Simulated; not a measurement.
A nudged elastic band was laid between two geometries of C2H6ClGeN (11 atoms, charge 0, multiplicity 1).

These are results of an electronic-structure code, RKS B3LYP-D4/def2-SVP, not measurements.

* movable images: 9
* climbing image: yes
* spring: 5.0 eV/Å²
* optimiser: quadratic models (default)
* start path: through a guess of the saddle point
* force threshold: 0.05 eV/Å
* iteration limit: 41
* end points: relaxed

First end point:

```xyz
11
Properties=species:S:1:pos:R:3
C -2.033 0.331 0.262
C -1.022 -0.536 0.139
Ge 0.835 -0.081 0.461
N 1.802 -0.487 -1.035
Cl 0.875 2.073 0.951
H -1.861 1.369 0.564
H -3.070 0.037 0.066
H -1.224 -1.570 -0.167
H 1.503 -0.797 1.646
H 2.805 -0.323 -0.968
H 1.455 -0.071 -1.898
```

Last end point:

```xyz
11
Properties=species:S:1:pos:R:3
C -1.553 0.002 0.062
C -1.411 -0.650 1.220
Ge 1.799 -0.516 0.253
N 1.860 0.169 -1.437
Cl 1.567 1.483 1.274
H -1.148 1.010 -0.069
H -2.070 -0.445 -0.793
H -1.806 -1.661 1.366
H -0.893 -0.189 2.066
H 1.959 -0.417 -2.262
H 1.761 1.157 -1.660
```

Which bonds break or form, and what moves?

Bonds broken: C2–Ge3, Ge3–H9. Bonds formed: C2–H9. C2H6ClGeN becomes C2H4 + ClGeH2N.

What energy profile does the band end with?

It converged. The highest image is number 3 of 0 to 10, 2.84 eV above the first end and 2.84 eV above the last; the last end lies 0.01 eV below the first. Neighbouring images differ by up to 2.3 eV, so the band resolves the path poorly. A vibrational analysis at the climbing image gives one clearly imaginary mode, 1241i cm⁻¹: a first-order saddle point. The orbitals stay closed-shell, which can raise the energy where a bond breaks towards radicals; this wasn't checked here.

| image | path coordinate (Å) | energy (eV) | C2–Ge3 (Å) | Ge3–H9 (Å) | C2–H9 (Å) |
| --- | --- | --- | --- | --- | --- |
| 0 | 0.00 | 0.00 | 1.94 | 1.54 | 2.95 |
| 1 | 0.76 | 0.11 | 1.92 | 1.53 | 2.81 |
| 2 | 1.51 | 0.92 | 1.92 | 1.52 | 2.32 |
| 3 | 2.26 | 2.84 | 2.17 | 1.58 | 1.59 |
| 4 | 3.15 | 0.55 | 2.89 | 2.15 | 1.11 |
| 5 | 4.04 | 0.12 | 3.51 | 2.82 | 1.10 |
| 6 | 4.93 | 0.08 | 3.55 | 3.00 | 1.10 |
| 7 | 5.83 | 0.04 | 3.38 | 3.16 | 1.09 |
| 8 | 6.72 | 0.02 | 3.36 | 3.32 | 1.09 |
| 9 | 7.62 | 0.00 | 3.32 | 3.24 | 1.09 |
| 10 | 8.52 | -0.01 | 3.36 | 3.26 | 1.09 |

What is the geometry of the highest image?


```xyz
11
Properties=species:S:1:pos:R:3:forces:R:3
C -1.868 0.287 0.441 -0.01 0.00 -0.01
C -0.783 -0.445 0.140 0.01 0.00 0.01
Ge 1.259 0.136 0.578 0.00 0.00 0.00
N 1.942 -0.200 -1.088 0.00 0.00 0.00
Cl 0.858 2.291 0.804 0.00 0.00 0.00
H -1.778 1.229 0.996 0.00 0.00 0.00
H -2.877 -0.003 0.123 0.00 0.00 0.00
H -0.877 -1.407 -0.383 0.00 0.00 0.00
H 0.185 -0.719 1.366 0.00 0.00 0.00
H 2.725 -0.846 -1.117 0.00 0.00 0.00
H 1.279 -0.380 -1.838 0.00 0.00 0.00
```

Time of the run: 20 min on 2 threads of Arm Neoverse V1, on a shared host, peak memory 0.33 GiB.
